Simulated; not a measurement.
Reactions of C6H14O, SMILES `CC(C)C(C)(C)O`.

Isolated molecules relaxed with PBE0-D4/def2-TZVP; ΔE leaves out vibrations. CCSD(T)/CBS adds triple-zeta CCSD(T) − MP2 to the extrapolated MP2 energy (def2 sets, frozen cores). This one scheme is used for every species. For Ge outer-core shells are correlated without core-valence functions, which leaves a few kJ/mol of doubt a bond. Scalar relativity is left out up to krypton. One conformer a species, not always the lowest.

Task: Order these by ΔE at CCSD(T)/CBS, lowest first. (Best estimate.)
A. `CC(C)C(C)(C)O` + `CC(N)=S` → `CNC(C)=S` + `CCC(C)(C)O`
B. `CC(C)C(C)(C)O` + `[OH][GeH2][SH]` → `C[S][GeH2][OH]` + `CCC(C)(C)O`
C. `CC(C)C(C)(C)O` + CH₄ → `CC(C)C(C)(C)C` + H₂O
D. `CC(C)C(C)(C)O` + H–F → `CC(C)(O)F` + propane
E. `CC(C)C(C)(C)O` + H₂ → `CC(C)C(C)O` + CH₄

Result: E (-13.4 kcal/mol), C (-4.7 kcal/mol), D (+0.4 kcal/mol), B (+4.6 kcal/mol), A (+6.8 kcal/mol).

Largest T1 diagnostic: 0.016, for `CC(N)=S`.

Wall-clock times of runs on species here: PBE0-D4/def2-TZVP vibrational analysis (8 runs), 0.15 s to 2.4 min each. They ran on 2 to 4 threads of Arm Neoverse V1 or Arm Neoverse V2 (where recorded). Some shared hosts; development build.
